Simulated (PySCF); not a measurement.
A geometry optimisation, step by step.

Compound: C3H4O2SSi.
SMILES with atom numbers: `[O:1]=[CH:2][Si@@H:3]1[CH2:4][C:5](=[S:6])[O:7]1` (hydrogens: H8 on C2; H9 on Si3; H10, H11 on C4)

Computed by this run: PBE0-D3(BJ)/def2-SVP geometry optimisation, gas phase (PySCF 2.14.0); density fitting, grid level 1; the optimiser is geomeTRIC in internal coordinates, started from a GFN2-xTB structure with every atom displaced at random (about 0.01 Å). The frame can shift and turn from step to step; on so coarse a grid that alone can change the energy by a few meV, and forces under 0.02 eV/Å are noise.

Step 0: E = -25956.0447 eV, largest atomic force 2.891 eV/Å
```
atom  x, y, z in Å  |  force x, y, z in eV/Å
O1     -3.132   -0.412   -0.368   -2.473  -0.037  -1.497
C2     -2.111   -0.383    0.213    1.998   0.199   0.891
Si3    -0.563    0.528   -0.430    1.454  -1.039   0.285
C4      1.125   -0.464   -0.558   -2.243  -0.403   0.482
C5      1.470    0.340    0.639    0.139   0.617   0.709
S6      2.818    0.406    1.509    0.449  -0.111   0.154
O7      0.379    1.089    0.898   -0.173   0.310   0.488
H8     -1.999   -0.910    1.180    0.176  -0.297   0.607
H9     -0.769    1.608   -1.353   -0.410   0.639  -0.747
H10     1.737   -0.289   -1.399    1.037   0.248  -1.347
H11     1.083   -1.539   -0.347    0.045  -0.127  -0.025
```

Step 1: E = -25956.2565 eV, largest atomic force 0.483 eV/Å
```
atom  x, y, z in Å  |  force x, y, z in eV/Å
O1     -3.124   -0.388   -0.047    0.446   0.046   0.179
C2     -2.087   -0.344    0.575   -0.360  -0.061  -0.102
Si3    -0.526    0.580   -0.053    0.214  -0.135   0.143
C4      1.065   -0.442   -0.199    0.035   0.293  -0.382
C5      1.487    0.361    1.031   -0.015  -0.142  -0.121
S6      2.875    0.322    1.851    0.003   0.033   0.057
O7      0.418    1.143    1.304   -0.075   0.080  -0.052
H8     -1.983   -0.883    1.559   -0.036   0.007  -0.033
H9     -0.851    1.655   -1.022    0.003  -0.020  -0.016
H10     1.719   -0.265   -1.080   -0.186  -0.054   0.302
H11     1.025   -1.523   -0.012   -0.030  -0.047   0.023
```

Step 2: E = -25956.2645 eV, largest atomic force 0.229 eV/Å
```
atom  x, y, z in Å  |  force x, y, z in eV/Å
O1     -3.085   -0.373   -0.068   -0.053  -0.095   0.117
C2     -2.080   -0.353    0.597    0.095   0.100  -0.183
Si3    -0.524    0.568   -0.044    0.093   0.007   0.190
C4      1.061   -0.433   -0.210    0.039  -0.005  -0.108
C5      1.489    0.361    1.023    0.007   0.008  -0.015
S6      2.871    0.332    1.855    0.015  -0.035  -0.006
O7      0.423    1.148    1.298   -0.036   0.066  -0.021
H8     -2.005   -0.895    1.581   -0.104  -0.005  -0.025
H9     -0.861    1.633   -1.020   -0.043  -0.031  -0.009
H10     1.706   -0.254   -1.084   -0.015  -0.006   0.056
H11     1.022   -1.516   -0.024    0.003  -0.004   0.005
```

Step 3: E = -25956.2676 eV, largest atomic force 0.146 eV/Å
```
atom  x, y, z in Å  |  force x, y, z in eV/Å
O1     -3.095   -0.395   -0.054   -0.066   0.019  -0.103
C2     -2.081   -0.353    0.595    0.048  -0.060   0.072
Si3    -0.520    0.566   -0.039   -0.023   0.106   0.022
C4      1.065   -0.425   -0.215   -0.042  -0.121   0.070
C5      1.491    0.364    1.021    0.069   0.020   0.019
S6      2.871    0.322    1.856   -0.011  -0.017  -0.011
O7      0.428    1.156    1.296   -0.036   0.002  -0.016
H8     -2.013   -0.886    1.583    0.022   0.005   0.035
H9     -0.865    1.622   -1.022   -0.033  -0.002  -0.009
H10     1.710   -0.244   -1.083    0.055   0.029  -0.079
H11     1.026   -1.510   -0.031    0.019   0.017  -0.001
```

Step 4: E = -25956.2690 eV, largest atomic force 0.057 eV/Å
```
atom  x, y, z in Å  |  force x, y, z in eV/Å
O1     -3.084   -0.406   -0.061   -0.029  -0.016  -0.047
C2     -2.076   -0.360    0.597    0.021   0.018   0.034
Si3    -0.523    0.574   -0.035    0.006   0.011   0.028
C4      1.061   -0.424   -0.213   -0.041  -0.018   0.019
C5      1.493    0.370    1.019    0.044  -0.023   0.008
S6      2.875    0.318    1.848   -0.016   0.013   0.007
O7      0.431    1.165    1.295    0.008  -0.003  -0.029
H8     -2.009   -0.892    1.586    0.004  -0.001   0.006
H9     -0.878    1.626   -1.020   -0.023  -0.005   0.005
H10     1.705   -0.246   -1.085    0.019   0.017  -0.029
H11     1.023   -1.507   -0.025    0.008   0.009  -0.001
```

Step 5: E = -25956.2700 eV, largest atomic force 0.042 eV/Å
```
atom  x, y, z in Å  |  force x, y, z in eV/Å
O1     -3.072   -0.426   -0.069    0.014  -0.025   0.015
C2     -2.074   -0.368    0.605    0.010   0.018  -0.014
Si3    -0.527    0.577   -0.027    0.027  -0.023   0.022
C4      1.060   -0.420   -0.216    0.004   0.021  -0.005
C5      1.499    0.375    1.014   -0.024  -0.001  -0.005
S6      2.881    0.324    1.843   -0.006   0.003  -0.005
O7      0.438    1.173    1.291    0.017   0.004  -0.014
H8     -2.013   -0.896    1.596   -0.018   0.009  -0.010
H9     -0.900    1.621   -1.013   -0.007  -0.002   0.010
H10     1.699   -0.239   -1.093   -0.020   0.004   0.015
H11     1.027   -1.503   -0.026    0.004  -0.008  -0.010
```

Step 6: E = -25956.2708 eV, largest atomic force 0.052 eV/Å
```
atom  x, y, z in Å  |  force x, y, z in eV/Å
O1     -3.048   -0.471   -0.079    0.022  -0.023   0.033
C2     -2.067   -0.384    0.618    0.008   0.011  -0.021
Si3    -0.532    0.579   -0.014   -0.006  -0.042  -0.024
C4      1.057   -0.410   -0.220    0.013   0.026   0.007
C5      1.505    0.387    1.005   -0.048   0.013  -0.015
S6      2.889    0.333    1.829    0.009   0.007   0.003
O7      0.446    1.189    1.286    0.037  -0.009   0.002
H8     -2.018   -0.900    1.616   -0.019   0.013  -0.007
H9     -0.934    1.610   -1.002    0.011   0.010   0.014
H10     1.687   -0.223   -1.103   -0.030   0.002   0.025
H11     1.034   -1.493   -0.031    0.002  -0.008  -0.018
```

Step 7: E = -25956.2713 eV, largest atomic force 0.069 eV/Å
```
atom  x, y, z in Å  |  force x, y, z in eV/Å
O1     -3.026   -0.523   -0.081    0.024  -0.009   0.029
C2     -2.061   -0.402    0.633   -0.006  -0.009  -0.010
Si3    -0.538    0.576   -0.003   -0.031  -0.032  -0.052
C4      1.056   -0.399   -0.227    0.020   0.006   0.013
C5      1.509    0.400    0.995   -0.051   0.024  -0.013
S6      2.897    0.351    1.814    0.017   0.001   0.000
O7      0.450    1.199    1.281    0.031  -0.008   0.019
H8     -2.023   -0.898    1.641   -0.006   0.013   0.004
H9     -0.966    1.598   -0.989    0.023   0.016   0.010
H10     1.673   -0.202   -1.116   -0.022   0.002   0.018
H11     1.047   -1.483   -0.042    0.004  -0.004  -0.017
```

Step 8: E = -25956.2722 eV, largest atomic force 0.073 eV/Å
```
atom  x, y, z in Å  |  force x, y, z in eV/Å
O1     -3.005   -0.588   -0.070    0.016   0.007   0.014
C2     -2.055   -0.424    0.655   -0.016  -0.034   0.004
Si3    -0.547    0.567    0.006   -0.043  -0.001  -0.059
C4      1.056   -0.387   -0.237    0.003  -0.021   0.012
C5      1.512    0.414    0.981   -0.022   0.024  -0.008
S6      2.907    0.377    1.788    0.017  -0.002  -0.001
O7      0.450    1.206    1.276    0.014  -0.008   0.028
H8     -2.027   -0.888    1.679    0.009   0.013   0.017
H9     -0.999    1.584   -0.974    0.024   0.016   0.000
H10     1.657   -0.171   -1.134   -0.005   0.005   0.001
H11     1.068   -1.472   -0.064    0.005   0.002  -0.008
```

Step 9: E = -25956.2731 eV, largest atomic force 0.049 eV/Å
```
atom  x, y, z in Å  |  force x, y, z in eV/Å
O1     -2.990   -0.653   -0.042    0.012   0.012  -0.007
C2     -2.048   -0.447    0.682   -0.032  -0.029   0.018
Si3    -0.557    0.556    0.011   -0.032   0.021  -0.031
C4      1.055   -0.376   -0.251   -0.006  -0.029  -0.005
C5      1.514    0.428    0.964    0.015   0.007   0.004
S6      2.918    0.405    1.755    0.007  -0.004  -0.007
O7      0.447    1.207    1.270   -0.017   0.001   0.021
H8     -2.020   -0.873    1.722    0.025   0.006   0.023
H9     -1.026    1.573   -0.961    0.013   0.005  -0.008
H10     1.637   -0.140   -1.154    0.013   0.004  -0.013
H11     1.088   -1.463   -0.090    0.002   0.006   0.006
```

Step 10: E = -25956.2734 eV, largest atomic force 0.034 eV/Å
```
atom  x, y, z in Å  |  force x, y, z in eV/Å
O1     -2.981   -0.698   -0.012    0.005   0.010  -0.006
C2     -2.042   -0.460    0.707   -0.019  -0.017   0.008
Si3    -0.566    0.550    0.013   -0.007   0.025   0.000
C4      1.051   -0.370   -0.263   -0.015  -0.011  -0.018
C5      1.514    0.437    0.948    0.032  -0.009   0.005
S6      2.927    0.422    1.726   -0.004   0.001  -0.004
O7      0.445    1.209    1.264   -0.021  -0.001   0.006
H8     -2.006   -0.859    1.757    0.017   0.003   0.014
H9     -1.044    1.567   -0.955    0.000  -0.004  -0.009
H10     1.621   -0.123   -1.171    0.013  -0.001  -0.011
H11     1.099   -1.457   -0.109   -0.002   0.003   0.013
```

Step 11: E = -25956.2735 eV, largest atomic force 0.024 eV/Å
```
atom  x, y, z in Å  |  force x, y, z in eV/Å
O1     -2.978   -0.712    0.008    0.000   0.004  -0.001
C2     -2.037   -0.463    0.720   -0.009   0.004   0.005
Si3    -0.570    0.551    0.013    0.009   0.009   0.015
C4      1.046   -0.369   -0.270   -0.001   0.007  -0.019
C5      1.514    0.439    0.939    0.020  -0.012   0.005
S6      2.930    0.425    1.711   -0.005   0.001  -0.006
O7      0.447    1.210    1.260   -0.018   0.002  -0.004
H8     -1.990   -0.853    1.773    0.008  -0.002   0.004
H9     -1.051    1.567   -0.955   -0.006  -0.007  -0.004
H10     1.613   -0.122   -1.180    0.007  -0.006  -0.004
H11     1.095   -1.456   -0.114   -0.005   0.000   0.010
```

Problem. Summarise the path.

Solution. The energy falls by 22.08 kJ/mol from step 0 to step 11; nine tenths of that is first reached at step 1. It falls at every step. The largest force goes from 2.891 to 0.024 eV/Å. Among the bonds Si3–C4 changes most, from 1.963 to 1.881 Å; the atoms move by 0.134 Å rms after alignment.

What follows is the cost of the whole optimisation. Time: 83 s; peak memory 0.53 GiB. Hardware: one thread, Arm Neoverse V1 (aarch64), shared host with 32 logical CPUs at a one-minute load of 19.
